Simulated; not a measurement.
The numbers below are computed, except where a source is named.
Charge is removed step by step from the 7s down level of Lv, starting from [Rn] 5f14 6d10 7s(up 1, down 1) 7p4. Code: a radial shooting solver on a logarithmic mesh with Libxc functionals. Model: scalar-relativistic Kohn-Sham, PBEsol, spin-polarised, spherical densities, point nucleus; open shells are filled with parallel spins first (spin-orbit coupling, left out, can overturn this in heavy ions).

| removed (e) | E - E(0) (eV) | eigenvalue (eV) | E minus straight line (eV) |
|---|---|---|---|
| 0 | 0.000 | -21.631 | 0.000 |
| 0.25 | 5.664 | -23.728 | -0.818 |
| 0.5 | 11.863 | -25.904 | -1.103 |
| 0.75 | 18.614 | -28.146 | -0.835 |
| 1 | 25.932 | -30.446 | 0.000 |

Removing the whole electron costs 25.932 eV by Delta-SCF, against 21.631 eV from minus the eigenvalue at the starting occupation. Slater's transition state (half an electron removed) gives 25.904 eV. Integrating minus the eigenvalue over the occupation (Janak's theorem) gives 25.949 eV. In this scalar-relativistic scheme the density is built from large components alone, so the theorem holds only approximately. The mean slope of the eigenvalue, de/dn, is 8.81 eV per electron.

Run times: 5 timed runs behind this took 0.33 to 0.35 s of wall time each (median 0.33 s), on one thread (processor not recorded).
